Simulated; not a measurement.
A set of 12 reactions (ligand exchange), with CCSD(T)/CBS values in kJ/mol:

```
                                                                                      reaction      ΔE
                                   `[CH3][GeH]([Cl])[SeH]` + HI → `[CH3][GeH]([Cl])[I]` + H₂Se   -25.6
                                                 `OB[O][SnH3]` + `CCS` → `CC[S][SnH3]` + `OBO`   -26.9
                      `[Cl][GeH2][GeH3]` + `N[SiH](Cl)Cl` → `[Cl][GeH2][NH][SiH](Cl)Cl` + GeH₄     6.7
                                       `[NH2][Al]([OH])[F]` + `BO` → `B[O][Al]([OH])[F]` + NH₃   -41.5
                                            `CB(N)[SiH2]C#N` + CH₃SH → `CSB(C)N` + `N#C[SiH3]`   -71.5
                                         `[CH3][Zn][CH2]F` + `N=CO` → `[CH3][Zn][O]C=N` + `CF`   -88.1
                                   `BCC(O)[SiH3]` + `C=C[SiH2]O` → `C=C[SiH2]O[SiH3]` + `BCCO`  -126.6
                                        `[NH2][Al]([F])[F]` + H₂S → `[NH2][Al]([F])[SH]` + H–F    69.6
                        `C[NH][Ga]([Cl])[Cl]` + `O[SiH3]` → `[SiH3][O][Ga]([Cl])[Cl]` + CH₃NH₂   -17.0
`[SiH3]O[Si](Cl)(Cl)Cl` + `[OH][GeH]([F])[SH]` → `[OH][GeH]([F])[S][SiH3]` + `O[Si](Cl)(Cl)Cl`    43.0
                                                     `CC[SiH2]N` + `CCO` → `CCO[SiH2]N` + `CC`  -119.8
                                             `OCO[SiH3]` + `C=NC=N` → `C=N/C=N/[SiH3]` + `OCO`    36.2
```

Isolated molecules relaxed with PBE0-D4/def2-TZVP; ΔE leaves out vibrations. CBS: MP2 limit from def2 TZ/QZ plus the TZ coupled-cluster correction, frozen cores. This one scheme is used for every species. DFT in def2-TZVPP. B3LYP here is the variant with VWN-RPA as its local correlation; programs differ in this. def2 core potentials past Kr. For Ga, Ge, I, Se, Sn outer-core shells are correlated without core-valence functions, which leaves a few kJ/mol of doubt a bond. Scalar relativity is left out up to krypton. One conformer a species, not always the lowest.

Problem. Give the mean, mean absolute and largest difference (level minus CCSD(T)/CBS, kJ/mol) for: PBE-D4, PBE0-D4, B3LYP-D4, ωB97M-V, PBE, B3LYP, HF/def2-TZVPP, MP2/def2-TZVPP, CCSD/def2-TZVPP, CCSD(T)/def2-TZVPP, HF/def2-QZVPP, HF/CBS(def2), MP2/CBS(def2), CCSD/CBS(def2). (Best estimate.)

Solution. Computed: 
```json
{"level": "PBE-D4", "mean": "2.9", "mean absolute": "9.2", "largest": "16.7"}
{"level": "PBE0-D4", "mean": "0.9", "mean absolute": "6.5", "largest": "-9.8"}
{"level": "B3LYP-D4", "mean": "0.6", "mean absolute": "2.9", "largest": "5.0"}
{"level": "ωB97M-V", "mean": "1.3", "mean absolute": "2.3", "largest": "10.3"}
{"level": "PBE", "mean": "4.3", "mean absolute": "9.1", "largest": "18.5"}
{"level": "B3LYP", "mean": "2.8", "mean absolute": "5.1", "largest": "12.9"}
{"level": "HF/def2-TZVPP", "mean": "-3.5", "mean absolute": "12.5", "largest": "-28.4"}
{"level": "MP2/def2-TZVPP", "mean": "-2.0", "mean absolute": "2.4", "largest": "-7.8"}
{"level": "CCSD/def2-TZVPP", "mean": "0.7", "mean absolute": "3.6", "largest": "7.1"}
{"level": "CCSD(T)/def2-TZVPP", "mean": "0.6", "mean absolute": "2.3", "largest": "5.1"}
{"level": "HF/def2-QZVPP", "mean": "-3.6", "mean absolute": "13.9", "largest": "-31.0"}
{"level": "HF/CBS(def2)", "mean": "-3.6", "mean absolute": "14.1", "largest": "-31.4"}
{"level": "MP2/CBS(def2)", "mean": "-2.6", "mean absolute": "3.0", "largest": "-8.8"}
{"level": "CCSD/CBS(def2)", "mean": "0.1", "mean absolute": "1.8", "largest": "-4.5"}
```

The largest T1 diagnostic in the set is 0.016, for `[CH3][Zn][O]C=N` (customary mark 0.02).

CCSD(T)/CBS is a level of theory with its own doubt, and the functionals carry their triple-zeta basis error, so these figures describe this set and don't rank the functionals.

Wall times of runs on species here (2 to 14 atoms): PBE-D4/def2-TZVPP single point (48 runs), 0.2 to 5.5 s each on 2 to 4 threads, plus one NVIDIA H100 GPU for 2 of the runs; B3LYP-D4/def2-TZVPP single point (48 runs), 0.25 to 9 s each on 2 to 4 threads, plus one NVIDIA H100 GPU for 2 of the runs; wB97M-V/def2-TZVPP single point (48 runs), 0.55 to 23 s each on 2 to 4 threads, plus one NVIDIA H100 GPU for 2 of the runs; CCSD(T)/def2-QZVPP single point (14 runs), 0.75 s to 9.2 min each on 2 to 4 threads, plus one NVIDIA H100 GPU for 2 of the runs; MP2/def2-QZVPP single point (32 runs), 3.2 to 54 s each on 2 to 4 threads, plus one NVIDIA H100 GPU for 2 of the runs; PBE0-D4/def2-TZVP vibrational analysis (35 runs), 1.2 s to 4 min each on 2 to 4 threads. They ran on various AMD EPYC, Arm Neoverse and Intel Xeon processors (where recorded). Some hosts and some GPUs were shared, so the times are rough. The program was a development build.
